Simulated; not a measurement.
[OsCp(C5H4CH2OH)]+ (C₁₁H₁₂OOs⁺). The state is a doublet with charge 1. Geometry r2SCAN-D4/def2-SVP; atoms count from 1.

```xyz
25

C    -0.711    0.601   -2.257
C    -0.911   -0.796   -2.027
C     0.361   -1.449   -1.930
C     1.369   -0.447   -2.146
C     0.707    0.817   -2.344
C    -0.325    0.208    1.854
C    -1.685   -0.343    2.159
C     0.861   -0.601    1.716
C     1.891    0.241    1.181
C     1.329    1.548    0.960
C    -0.046    1.527    1.373
O    -1.959   -1.243    1.090
Os    0.282    0.078   -0.314
H    -1.487    1.355   -2.383
H    -1.877   -1.273   -1.854
H     0.533   -2.514   -1.772
H     2.446   -0.620   -2.167
H     1.193    1.775   -2.535
H    -1.678   -0.861    3.136
H    -2.418    0.481    2.206
H    -2.872   -1.558    1.160
H     0.964   -1.647    2.006
H     2.921   -0.057    0.984
H     1.857    2.414    0.557
H    -0.744    2.364    1.347
```

In the def2 sets Os takes a core potential; there is no spin–orbit coupling. Single mean-field runs in def2-TZVP are fitted with def2-universal-jkfit.

(1) Estimate the Mulliken populations from the PBE0/def2-TZVP orbitals of the program.

(2) Where does the spin sit?

(3) And the Mayer bond orders between heavy atoms (over 0.3)?

Results:

(1) 
```csv
atom,charge (e),spin (α − β),d electrons
C1,-0.16,-0.03,–
C2,-0.09,0.09,–
C3,-0.16,-0.02,–
C4,-0.16,-0.01,–
C5,-0.17,-0.01,–
C6,0.07,0.11,–
C7,-0.08,-0.01,–
C8,-0.20,-0.02,–
C9,-0.16,0.00,–
C10,-0.18,-0.01,–
C11,-0.19,-0.02,–
O12,-0.45,0.01,–
Os13,0.67,0.90,6.20
H14,0.18,0.00,–
H15,0.17,0.00,–
H16,0.18,0.00,–
H17,0.18,0.00,–
H18,0.18,0.00,–
H19,0.15,0.00,–
H20,0.14,0.00,–
H21,0.33,0.01,–
H22,0.18,0.00,–
H23,0.18,0.00,–
H24,0.18,0.00,–
H25,0.18,0.00,–
```
Mulliken values depend strongly on the basis.

(2) Summed by element: C 0.06, O 0.01, Os 0.90, H 0.02, of 1 unpaired in all. Largest on single atoms: Os13 0.90, C6 0.11, C2 0.09.

(3) C1–Os13 0.48 (2.24 Å); C2–Os13 0.44 (2.26 Å); C3–Os13 0.50 (2.23 Å); C4–Os13 0.49 (2.19 Å); C5–Os13 0.49 (2.20 Å); C6–Os13 0.38 (2.26 Å); C8–Os13 0.52 (2.22 Å); C9–Os13 0.47 (2.20 Å); C10–Os13 0.46 (2.21 Å); C11–Os13 0.49 (2.25 Å); C1–C2 1.22 (1.43 Å); C1–C5 1.19 (1.44 Å); C2–C3 1.21 (1.43 Å); C3–C4 1.19 (1.44 Å); C4–C5 1.16 (1.44 Å); C6–C7 1.00 (1.50 Å); C6–C8 1.15 (1.44 Å); C6–C11 1.21 (1.43 Å); C7–O12 1.04 (1.42 Å); C8–C9 1.20 (1.43 Å); C9–C10 1.18 (1.44 Å); C10–C11 1.19 (1.44 Å).
